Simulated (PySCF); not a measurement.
## Magnetisability: `B[C@@H]1[C@H]2C[C@H](F)[C@@H]12`, C₅H₈BF

Molfile (atoms numbered from 1):
```
C5H8BF
     RDKit          3D

 15 16  0  0  0  0  0  0  0  0999 V2000
    2.3976   -0.2632    0.1779 B   0  0  0  0  0  0  0  0  0  0  0  0
    0.9161    0.0067    0.5055 C   0  0  2  0  0  0  0  0  0  0  0  0
   -0.1417   -0.8534   -0.1714 C   0  0  1  0  0  0  0  0  0  0  0  0
   -1.5044   -0.5345    0.4344 C   0  0  0  0  0  0  0  0  0  0  0  0
   -1.3131    0.9357    0.0130 C   0  0  2  0  0  0  0  0  0  0  0  0
   -2.2401    1.3416   -0.9160 F   0  0  0  0  0  0  0  0  0  0  0  0
    0.0316    0.5636   -0.5999 C   0  0  1  0  0  0  0  0  0  0  0  0
    2.6989   -0.6200   -0.8940 H   0  0  0  0  0  0  0  0  0  0  0  0
    3.2181   -0.1174    0.9970 H   0  0  0  0  0  0  0  0  0  0  0  0
    0.6601    0.3405    1.5067 H   0  0  0  0  0  0  0  0  0  0  0  0
    0.1078   -1.7679   -0.6811 H   0  0  0  0  0  0  0  0  0  0  0  0
   -2.3313   -0.9882   -0.1073 H   0  0  0  0  0  0  0  0  0  0  0  0
   -1.6165   -0.7225    1.5013 H   0  0  0  0  0  0  0  0  0  0  0  0
   -1.3113    1.6998    0.7975 H   0  0  0  0  0  0  0  0  0  0  0  0
    0.4239    0.9872   -1.5078 H   0  0  0  0  0  0  0  0  0  0  0  0
  1  2  1  0
  2  3  1  0
  3  4  1  0
  4  5  1  0
  5  6  1  0
  5  7  1  0
  7  2  1  0
  7  3  1  0
  1  8  1  0
  1  9  1  0
  2 10  1  1
  3 11  1  6
  4 12  1  0
  4 13  1  0
  5 14  1  1
  7 15  1  6
M  END
```

Method: GIAO PBE0/pcSseg-1 magnetisability, rotational g tensor and spin-rotation constants, non-relativistic, gas phase in PySCF. Geometry: GFN2-xTB.

**Question.** How diamagnetic is it, and how anisotropic?

**Answer.** Isotropic -1018 × 10⁻³⁰ J/T², or -61.3 × 10⁻⁶ cm³/mol; principal values -1144, -1083, -827 × 10⁻³⁰ J/T², anisotropy 291 × 10⁻³⁰ J/T² (root of half the summed squared differences of the principal values). The susceptibility is in cgs units.

**Question.** Split it along the inertial axes a, b, c into diamagnetic and paramagnetic parts about the centre of mass, with the quadrupole moment.

**Answer.** 
| axis | χ (10⁻⁶ cm³/mol) | diamagnetic (10⁻⁶ cm³/mol) | paramagnetic (10⁻⁶ cm³/mol) | summed x² of all electrons (Å²) | quadrupole Θ (D Å) |
| --- | --- | --- | --- | --- | --- |
| a | -60.3 | -274.6 | 214.2 | 146.4 | -8.64 |
| b | -67.9 | -723.7 | 655.8 | 40.6 | +4.53 |
| c | -55.7 | -793.4 | 737.7 | 24.2 | +4.11 |

Anisotropies 2χaa − χbb − χcc = +3.0 and 2χbb − χaa − χcc = -19.8 × 10⁻⁶ cm³/mol. Θ is traceless in Buckingham's convention.

**Question.** And the rotational g tensor?

**Answer.** 
```
axis  rotational constant (GHz)        g  nuclear part  electronic part
   a                     6.8644  -0.0417        0.6492          -0.6909
   b                     1.8251  -0.0112        0.5511          -0.5623
   c                     1.6342  -0.0192        0.5471          -0.5663
```
Asymmetric top; isotopes 11B, 12C, 19F, 1H; no vibrational averaging.

Run time: the PySCF run behind this (15 atoms in its input) took 44 s of wall time on one thread of Arm Neoverse N1, with a peak memory of 0.75 GiB. The host was shared with other jobs, which can slow a run.
